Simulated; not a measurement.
# Redistribution: CHBr2F + C4H5N → CH2BrF + C4H4BrN

Species: CHBr2F `FC(Br)Br`, singlet; C4H5N (pyrrole) `c1cc[nH]c1`, singlet; CH2BrF (bromofluoromethane) `FCBr`, singlet; C4H4BrN `Brc1ccc[nH]1`, singlet. The partners trade Br for H; both sit on C, so the bond types are kept.

Shapes, held fixed at every level: PBE0-D4/def2-TZVP. Programs: an electronic-structure code. The zero-point and thermal change to 298 K, harmonic and unscaled (PBE0-D4/def2-TZVP), is +1.3 kJ/mol.

```tsv
level	kind	ΔH(298 K) (kJ/mol)	less CCSD(T)/def2-TZVPP	core time (sum over the molecules)
HF/def2-SVP	Hartree–Fock	-18.5	-8.4	–
BHLYP-D4/def2-TZVPP	global hybrid	-10.3	-0.2	22 s
PBE0-D4/def2-TZVPP	global hybrid	-8.1	+2.0	22 s
r2SCAN0-D4/def2-TZVPP	global hybrid	-7.6	+2.5	37 s
wB97X-V/def2-TZVPP	range-separated hybrid	-8.2	+1.9	47 s
B2PLYP/def2-TZVPP	double hybrid	-8.1	+2.0	37 s
CCSD/def2-SVP	coupled cluster or CI	-11.7	-1.6	–
CCSD(T)/def2-TZVPP	coupled cluster or CI	-10.1	0.0	12 min
```

The highest level, CCSD(T)/def2-TZVPP, gives ΔH(298 K) = -10.1 kJ/mol; the levels span -18.5 to -7.6. The column of differences is taken from that level and isn't an error. No measured value is set beside it here. Relativity is left out for Br. Outer-core shells of Br are correlated, in sets that cover them unevenly. Core time is wall time times threads, on shared x86 and Arm servers, and rough.

Run times: 32 timed runs behind this (inputs of 5 to 10 atoms) took 0.7 s to 1.7 min of wall time each (median 3.4 s), on 2 to 4 threads of Arm Neoverse V1 (where recorded). Among them: PBE0-D4/def2-TZVPP single point (4 runs), 0.85 to 2.1 s each; PBE0-D4/def2-TZVP vibrational analysis (4 runs), 14 s to 1.7 min each. Each time covers all that its run computed. Some hosts were shared, and the program was a development build.
